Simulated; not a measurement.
CH2Cl2OSi, SMILES `ClC1(Cl)O[SiH2]1`. The species carries charge 0 and has multiplicity 1.

Z-matrix (Å, degrees):
```
C
Cl 1 1.757
O 1 1.409 2 113.4
Cl 1 1.757 2 111.1 3 -129.1
Si 1 1.815 2 122.9 3 70.2
H 5 1.475 1 121.3 2 161.2
H 5 1.475 1 121.3 2 -2.7
```

(1) List the harmonic frequencies (cm⁻¹, unscaled) at PBE0-D4/def2-TZVP. (Best estimate.)

(2) Is this a minimum?

(3) Give the ideal-gas thermochemistry at 298.15 K and 1 bar (rigid rotor, harmonic oscillator; point group Cs, symmetry number 1).

(4) And at 400, 500, 600, 800 and 1000 K?

(5) Rotational constants (cm⁻¹)?

Results:

(1) The program gave: 167, 252, 337, 359, 474, 489, 634, 653, 762, 824, 941, 953, 1110, 2271, 2299.

(2) Yes, all 15 modes are real.

(3) Zero-point energy 74.9 kJ/mol; H(298) − E = 92.3 kJ/mol; entropy 325.3 J/(mol·K), of which translation 169.5, rotation 116.4, vibration 39.5; G(298) − E = -4.7 kJ/mol.

(4) 
```tsv
T (K)	H − E (kJ/mol)	S (J/mol/K)	G − E (kJ/mol)
400	102.4	354.3	-39.3
500	113.6	379.1	-76.0
600	125.6	401.1	-115.0
800	151.5	438.3	-199.1
1000	179.1	469.0	-289.9
```

(5) 0.09588, 0.08114, 0.05016.

Wall-clock times of runs on this molecule (7 atoms): PBE0-D4/def2-TZVP relaxation, 50 s; PBE0-D4/def2-TZVP vibrational analysis, 3.1 min. They ran on 2 threads of Arm Neoverse V1. The hosts were shared, and the program was a development build.
